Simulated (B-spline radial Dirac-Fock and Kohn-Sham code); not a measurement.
# Cm³⁺: photoemission with Ga Kα (9251.7 eV) photons

System: Cm³⁺ in the configuration [Rn] 5f7.

These are calculated numbers from a radial finite-basis atomic code; the model is independent-particle photoionisation in a Dirac-Hartree-Slater potential with a Latter tail, all multipoles, thresholds from Dirac-Fock ΔSCF. The asymmetry parameter β is from the dipole term alone. Kinetic energies are from the vacuum level. Open shells are spread statistically over j, without multiplet splitting.

```tsv
subshell	electrons	binding (eV)	kinetic (eV)	σ (kb)	β
3s	2	6379.8	2871.9	6.10	1.73
3p1/2	2	5981.2	3270.5	9.23	1.51
3p3/2	4	4881.2	4370.5	19.2	1.59
3d3/2	4	4261.4	4990.3	17.3	1.30
3d5/2	6	4046.5	5205.2	?	?
4s	2	1725.9	7525.8	2.03	1.78
4p1/2	2	1543.3	7708.4	2.68	1.68
4p3/2	4	1247.8	8003.9	5.07	1.75
4d3/2	4	958.7	8293.0	3.70	1.42
4d5/2	6	905.2	8346.5	4.71	1.28
4f5/2	6	522.7	8729.0	0.832	0.90
4f7/2	8	508.7	8743.0	0.996	0.85
5s	2	423.8	8827.9	0.566	1.79
5p1/2	2	348.7	8903.0	0.689	1.70
5p3/2	4	276.3	8975.4	1.25	1.77
5d3/2	4	163.6	9088.1	0.756	1.43
5d5/2	6	152.7	9099.0	0.951	1.27
5f5/2	3	35.84	9215.9	0.0506	0.89
5f7/2	4	34.45	9217.2	0.0593	0.84
6s	2	88.94	9162.8	0.120	1.79
6p1/2	2	64.35	9187.4	0.125	1.70
6p3/2	4	51.56	9200.1	0.210	1.78
```

Task: What are σ and β for 3d5/2?

Result: σ = 22.0 kb, the largest of all subshells and 22 % of the total, and β = 1.25.
